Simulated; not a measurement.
The numbers below are computed, except where a source is named.
Polarisability of neutral selenium, [Ar] 3d10 4s2 4p4, at imaginary frequency. Code: a radial shooting solver on a logarithmic mesh with Libxc functionals. Model: non-relativistic Kohn-Sham, LB94 model potential, spin-polarised, spherical densities, point nucleus; open shells are filled with parallel spins first. Response by self-consistent Sternheimer equations with the Hartree and adiabatic LDA kernel.

w (hartree)  alpha1(iw) (bohr^3)
0.00266                    24.92
0.0143                     24.89
0.0360                     24.71
0.0697                     24.14
0.118                      22.85
0.186                      20.48
0.280                      17.00
0.413                      12.83
0.605                      8.728
0.892                      5.334
1.35                       2.941
2.12                       1.476
3.59                      0.6756
6.94                      0.2620
17.5                     0.06274

Static values: alpha1 = 24.92 bohr^3 (3.693 angstrom^3; uncoupled 37.47). C6 = 202.8, triple-dipole C9 = 3640 atomic units. One-pole (London) frequency 4 C6 / (3 alpha1^2) = 0.435 hartree, against 0.400 for minus the highest occupied eigenvalue. Recommended static value: 28.9 bohr^3 (Schwerdtfeger and Nagle, 2023 table).

Run time: the run behind this took 1.1 s of wall time on one thread (processor not recorded).
